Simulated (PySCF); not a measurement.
**[Tl(NC)4]− at several levels of theory**

Computed with PySCF 2.14.0 (density fitting, no spin-orbit coupling) at the geometry relaxed with PBE0:

```xyz
9
[Tl(NC)4]− (singlet)
Tl    0.0000    0.0000    0.0000
N     1.2406    1.2406    1.2406
C     1.9200    1.9200    1.9200
N    -1.2406   -1.2406    1.2406
C    -1.9200   -1.9200    1.9200
N     1.2406   -1.2406   -1.2406
C     1.9200   -1.9200   -1.9200
N    -1.2406    1.2406   -1.2406
C    -1.9200    1.9200   -1.9200
```

```
    level                                           basis    state  HOMO (eV)  gap (eV)  charge on Tl1 (e)  dipole about the centre of mass (D)  largest force component (eV/Å)
     PBE0  Tl def2-SVP with ECP60, N def2-SVP, C def2-SVP  singlet      -5.13      6.22               0.93                                 0.00                            0.00
      PBE                                        the same  singlet      -3.55      3.71               0.70                                 0.00                            0.80
CAM-B3LYP                                        the same  singlet      -6.60      8.90               0.86                                 0.00                            0.30
```

Charges are Mulliken's, which hang on the basis. The relaxation used the grid (50, 194), these runs (75, 302) or, all-electron (x2c bases, spin-free X2C Hamiltonian), (99, 590).

**Question.** What does PBE0 with Tl def2-TZVP with ECP60, N def2-TZVP, C def2-TZVP give here?

**Answer.** state singlet, HOMO (eV) -5.37, gap (eV) 6.24, charge on Tl1 (e) 0.94, dipole about the centre of mass (D) 0.00, largest force component (eV/Å) 0.53. Time: 43 s on 4 threads of Intel(R) Xeon(R) Processor @ 2.50GHz (Skylake/Cascade Lake), with other jobs on the host, from free ions and atoms.

In the first row's basis the gap widens with exact exchange: 3.7 eV for PBE (none); 6.2 eV for PBE0 (a fixed share); 8.9 eV for CAM-B3LYP (rising or full at long range).
